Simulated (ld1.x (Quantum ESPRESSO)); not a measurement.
BP86 TM dataset for K (Z = 19), scalar-relativistic all-electron reference.

| Quantity | Value |
| --- | --- |
| Element | potassium |
| Generator | ld1.x (Quantum ESPRESSO) 7.5 |
| Type | norm-conserving Troullier–Martins (Kleinman–Bylander form) |
| Functional | BP86 |
| Relativity | scalar-relativistic |
| Frozen core | [Ne] 3s2 |
| Valence charge | 7 |
| Reference configuration | 3p6 3d0 4s0 4p1 |
| Partial waves | 4s (bound, empty): rc 3.65 bohr; 3p (bound): rc 1.90 bohr; 3d (bound, empty): rc 4.20 bohr |
| Local potential | the d channel |
| Core correction | a·sin(br)/r model core inside 1.15 bohr |

Occupied shells without a wave of their own: 4p. They enter only through the test configuration that unscreens the potential, and ld1.x also counts them in the model core charge.

All-electron outer shells of the reference configuration (BP86, scalar-relativistic, ld1.x):

```tsv
shell	level (eV)	outermost node (bohr)	outermost maximum (bohr)
2p	-281.88	–	0.26
3s	-36.93	0.48	1.07
3p	-20.38	0.45	1.15
4s	-3.03	1.58	4.08
4p	-1.45	1.86	5.79
3d	-0.52	–	6.40
```

(1) Does this generation succeed?

## Answers

(1) No. ld1.x (Quantum ESPRESSO) 7.5 stopped with "run_pseudo: Errors in PS-KS equation": the pseudo-atom solver did not find the valence states with the expected number of nodes, which is the usual sign of a ghost state. Before that it printed "Warning: n=2, l=1 expected 0 nodes, found 1".

Timing: the run behind this lasted 0.42 s of wall time on one thread (processor not recorded).
